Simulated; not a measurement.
Reactions of `BCC(C)C`.

Gas-phase electronic energies from the program, PBE0-D4/def2-TZVP geometries. CCSD(T)/CBS adds triple-zeta CCSD(T) − MP2 to the extrapolated MP2 energy (def2 sets, frozen cores). This one scheme is used for every species. Functionals use def2-TZVPP. def2 core potentials past Kr. For Ge, In, Se outer-core shells are correlated without core-valence functions, which leaves a few kJ/mol of doubt a bond. Scalar relativity is left out up to krypton. One conformer a species, not always the lowest.

```tsv
reaction	HF/CBS(def2) (eV)	r2SCAN-D4 (eV)	ωB97X-V (eV)	CCSD(T)/CBS(def2) (eV)
`BCC(C)C` + `N=C=N` → `BN=C=N` + `CC(C)C`	-1.29	-1.27	-1.19	-1.20
`BCC(C)C` + `[OH][InH][F]` → `CC(C)[O][InH][F]` + `BC`	0.22	0.22	0.25	0.28
`BCC(C)C` + `C=C(S)Cl` → `BSC(=C)Cl` + `CC(C)C`	-0.91	-1.11	-1.00	-1.05
`BCC(C)C` + `C=N` → `BCN=C` + `CCC`	0.09	0.12	0.16	0.21
`BCC(C)C` + `O[SiH2]F` → `BC[SiH](O)F` + `CCC`	-0.67	-0.76	-0.68	-0.67
`BCC(C)C` + `C1[SiH2][Se]1` → `BC1[SiH2][Se]1` + `CC(C)C`	-0.35	-0.46	-0.40	-0.44
`BCC(C)C` + `[CH3][GeH]([NH2])[F]` → `B[NH][GeH]([CH3])[F]` + `CC(C)C`	-1.48	-1.47	-1.44	-1.46
`BCC(C)C` + `CN[SiH2][SiH3]` → `BN(C)[SiH2][SiH3]` + `CC(C)C`	-1.48	-1.58	-1.56	-1.61
`BCC(C)C` + `NB(O)F` → `CC(C)OB(N)F` + `BC`	0.05	0.13	0.12	0.20
`BCC(C)C` + `C=C` → `C=CCC(C)C` + BH₃	0.37	0.43	0.38	0.38
```

Largest T1 diagnostic: 0.017, for `[OH][InH][F]`.

Wall times of runs on species here: PBE0-D4/def2-TZVP vibrational analysis (21 runs), 3.5 s to 4.8 min each. They ran on 2 to 4 threads of various AMD EPYC, Arm Neoverse and Intel Xeon processors (where recorded), plus one NVIDIA H100 GPU for one of the runs. Some shared hosts and GPUs; development build.
